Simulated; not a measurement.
Reactions of `C[SiH2][Ga]([F])[Cl]`.

Isolated molecules relaxed with PBE0-D4/def2-TZVP; ΔE leaves out vibrations. CCSD(T)/CBS is the MP2 limit (def2-TZVPP, def2-QZVPP) plus CCSD(T) − MP2 in def2-TZVPP, frozen cores. This one scheme is used for every species. Functionals use def2-TZVPP. For Br, Ga, Ge, Se outer-core shells are correlated without core-valence functions, which leaves a few kJ/mol of doubt a bond. Scalar relativity is left out up to krypton. Each species was taken in one conformer, which may not be the lowest.

```json
{"reaction": "`C[SiH2][Ga]([F])[Cl]` + `CC(C)S` → `CSC(C)C` + `[F][Ga]([SiH3])[Cl]`", "CCSD(T)/CBS(def2) (eV)": "0.51"}
{"reaction": "`C[SiH2][Ga]([F])[Cl]` + HBr → `[F][Ga]([Cl])[Br]` + `C[SiH3]`", "CCSD(T)/CBS(def2) (eV)": "?"}
{"reaction": "`C[SiH2][Ga]([F])[Cl]` + `FCS` → `C[SiH2]SCF` + `[F][GaH][Cl]`", "CCSD(T)/CBS(def2) (eV)": "?"}
{"reaction": "`C[SiH2][Ga]([F])[Cl]` + `O=C[SeH]` → `C[SiH2][Se]C=O` + `[F][GaH][Cl]`", "CCSD(T)/CBS(def2) (eV)": "-0.36"}
{"reaction": "`C[SiH2][Ga]([F])[Cl]` + NH₃ → `[NH2][Ga]([F])[Cl]` + `C[SiH3]`", "CCSD(T)/CBS(def2) (eV)": "?"}
{"reaction": "`C[SiH2][Ga]([F])[Cl]` + `[NH2][GeH3]` → `C[SiH2][NH][GeH3]` + `[F][GaH][Cl]`", "CCSD(T)/CBS(def2) (eV)": "-0.30"}
{"reaction": "`C[SiH2][Ga]([F])[Cl]` + `N[PH][AlH2]` → `C[SiH2]N[PH][AlH2]` + `[F][GaH][Cl]`", "CCSD(T)/CBS(def2) (eV)": "-0.27"}
{"reaction": "`C[SiH2][Ga]([F])[Cl]` + H₂O → `C[SiH2]O` + `[F][GaH][Cl]`", "CCSD(T)/CBS(def2) (eV)": "-0.58"}
{"reaction": "`C[SiH2][Ga]([F])[Cl]` + `[SH][GeH]` → `C[S][GeH]` + `[F][Ga]([SiH3])[Cl]`", "CCSD(T)/CBS(def2) (eV)": "0.43"}
{"reaction": "`C[SiH2][Ga]([F])[Cl]` + NH₃ → `C[SiH2]N` + `[F][GaH][Cl]`", "CCSD(T)/CBS(def2) (eV)": "-0.13"}
```

(1) Fill in the missing values. (Estimate.)

Largest T1 diagnostic: 0.015, for `C[S][GeH]`.

## Answers

(1) The calculation gave: `C[SiH2][Ga]([F])[Cl]` + HBr → `[F][Ga]([Cl])[Br]` + `C[SiH3]`: -0.82 eV; `C[SiH2][Ga]([F])[Cl]` + `FCS` → `C[SiH2]SCF` + `[F][GaH][Cl]`: -0.30 eV; `C[SiH2][Ga]([F])[Cl]` + NH₃ → `[NH2][Ga]([F])[Cl]` + `C[SiH3]`: -0.06 eV.

Wall times of runs on species here (2 to 15 atoms): PBE0-D4/def2-TZVPP single point (23 runs), 0.2 to 6.5 s each on 2 to 4 threads; MP2/def2-QZVPP single point (17 runs), 7 to 46 s each on 2 to 4 threads, plus one NVIDIA H100 GPU for one of the runs; PBE0-D4/def2-TZVP relaxation (23 runs), 0.8 to 70 s each on 2 to 4 threads, plus one NVIDIA H100 GPU for one of the runs; PBE0-D4/def2-TZVP vibrational analysis (21 runs), 0.8 s to 4.6 min each on 2 to 4 threads, plus one NVIDIA H100 GPU for one of the runs. They ran on various AMD EPYC and Arm Neoverse processors (where recorded). Some hosts and some GPUs were shared, so the times are rough. The program was a development build.
